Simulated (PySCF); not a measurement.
A survey of 29Si NMR shifts

[PySCF 2.14: σ from GIAO-PBE0/pcSseg-1; geometry from GFN2-xTB; a single conformation; rapidly exchanging positions averaged; relativity neglected; in vacuum]

Shieldings were converted by a linear fit to measured shifts: 29Si (scatter 8.9 ppm rms, 25.8 ppm with the 6 outliers that the fit left out vs TMS, solution or neat liquid). Occasional misses reach two or three times the rms, and more in compound classes unlike the fitted ones.

Q: Give the 29Si shifts of `FC(F)(F)C=C=C[SiH](Cl)Cl`, `CCC#C[Si@H](O)OC`, `C#C[Si@@H](F)C(F)(F)F`, `F[SiH2]C#C[SiH2]P`.

A: 
```
                               compound                       environment  δ (ppm)
               FC(F)(F)C=C=C[SiH](Cl)Cl      silicon bonded to C, 2 Cl, H     -6.7
                       CCC#C[Si@H](O)OC       silicon bonded to C, 2 O, H    -49.4
                  C#C[Si@@H](F)C(F)(F)F       silicon bonded to 2 C, F, H    -38.5
[F:1][SiH2:2][C:3]#[C:4][SiH2:5][PH2:6]  Si2: silicon bonded to C, F, 2 H    -32.4
[F:1][SiH2:2][C:3]#[C:4][SiH2:5][PH2:6]  Si5: silicon bonded to C, P, 2 H    -68.4
```

Q: Match the shifts 9.1, 0.4, -10.4, -41.5, -62.4 ppm to `O=C(Cl)c1cc(Cl)ccc1[SiH3]`, `C[C@H]1C=CC[Si]1(O)O`, `CC(C)[SiH2]C(=O)C=O`, `P[SiH](P)Cl`, `C=C[C@]1(O)C[Si@@H](O)C1`.

A: 9.1: P[SiH](P)Cl (silicon bonded to Cl, 2 P, H); 0.4: C[C@H]1C=CC[Si]1(O)O (silicon bonded to 2 C, 2 O, in a 5-membered ring); -10.4: C=C[C@]1(O)C[Si@@H](O)C1 (silicon bonded to 2 C, O, H, in a 4-membered ring); -41.5: CC(C)[SiH2]C(=O)C=O (silicon bonded to 2 C, 2 H); -62.4: O=C(Cl)c1cc(Cl)ccc1[SiH3] (silicon bonded to C, 3 H).

Time and hardware: 9 timed runs behind this (PBE0/pcSseg-1 NMR shielding; inputs of 9 to 18 atoms) needed 12 s to 2 min of wall time each (median 42 s), on one thread of various AMD EPYC, Arm Neoverse and Intel Xeon processors (where recorded). Some hosts were shared, so the times are rough.
